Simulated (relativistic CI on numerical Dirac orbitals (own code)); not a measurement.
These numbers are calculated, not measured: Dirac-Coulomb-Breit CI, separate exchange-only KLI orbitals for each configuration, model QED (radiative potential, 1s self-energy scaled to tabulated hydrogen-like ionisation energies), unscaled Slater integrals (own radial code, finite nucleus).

Configurations in the expansion (outside the closed core [Ne]): 3s2 3p6 3d6, 3s2 3p5 3d7, 3s2 3p4 3d8, 3s 3p6 3d7, 3p6 3d8, 3s 3p5 3d8, 3s2 3p6 3d5 4s, 3s2 3p6 3d5 4p, 3s2 3p4 3d7 4s, 3s2 3p6 3d5 4d, 3s2 3p4 3d7 4p, 3s2 3p5 3d6 4s, 3s2 3p6 3d5 4f, 3s2 3p4 3d7 4d, 3s2 3p5 3d6 4p, 3s 3p5 3d7 4s, 3s2 3p6 3d4 4s2, 3s2 3p5 3d6 4d, 3s 3p6 3d6 4s, 3p6 3d7 4s, 3s2 3p6 3d5 5s, 3s2 3p5 3d5 4s2, 3p6 3d7 4d, 3s 3p6 3d5 4s2. Levels of other configurations are missing.

At this charge energies of transitions that change n are usually good to better than 1 %, and those within a shell (Δn = 0) to a few per cent.

Outline of the computed level scheme of Pa LXVIII. Lowest level of each configuration: 3s2 3p6 3d6 3F_4 at 0.000 eV; 3s2 3p5 3d7 5G°_6 at 606.051 eV.

Some strong electric-dipole decays among the lowest 45 levels: 3s2 3p5 3d7 3D°_3 → 3s2 3p6 3d6 3F_4 (4.5e+12 s⁻¹); 3s2 3p5 3d7 3F°_4 → 3s2 3p6 3d6 3F_4 (3.6e+12 s⁻¹); 3s2 3p5 3d7 3P°_1 → 3s2 3p6 3d6 3P_2 (3.1e+12 s⁻¹); 3s2 3p5 3d7 3P°_2 → 3s2 3p6 3d6 3P_2 (2.0e+12 s⁻¹); 3s2 3p5 3d7 3P°_1 → 3s2 3p6 3d6 3P_0 (1.9e+12 s⁻¹); 3s2 3p5 3d7 1P°_1 → 3s2 3p6 3d6 3P_2 (1.6e+12 s⁻¹); 3s2 3p5 3d7 3D°_3 → 3s2 3p6 3d6 3P_2 (1.2e+12 s⁻¹); 3s2 3p5 3d7 3G°_5 → 3s2 3p6 3d6 3F_4 (6.4e+11 s⁻¹).

LS names give the leading component of a level, which can be under half, so a name can repeat, a term be missing and a line seem to break the LS rules.

Cost: the calculation behind this took 15 s of wall time on one thread (processor not recorded).
